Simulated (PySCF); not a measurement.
CF2I, charge +1, singlet, geometry from GFN2-xTB (a state made from the parent by changing its charge) (core potentials on I).

Here is a job for PySCF.
```python
from pyscf import gto, scf, dft

mol = gto.M(
    atom='''
F    -1.93329424   -1.01662280   -0.00233973
C    -1.22830140    0.02741489   -0.00872075
F    -1.88585171    1.10186364   -0.02477562
I     0.78758721   -0.01757843    0.00559175
''',
    basis='def2-svp',
    ecp={'I': 'def2-svp'},
    charge=1,
    verbose=4,
    symmetry=True,
)

mf = dft.RKS(mol)
mf.xc = 'b3lyp'
mf.kernel()
mf.analyze()
```

Give the HOMO-LUMO gap at the level B3LYP/def2-SVP run with PySCF.

4.53 eV

What is the computed nuclear repulsion energy (B3LYP/def2-SVP)?

187.1131 Eh

Predict the total energy from B3LYP/def2-SVP.

-535.0249 Eh

Predict the number of basis functions from B3LYP/def2-SVP.

68
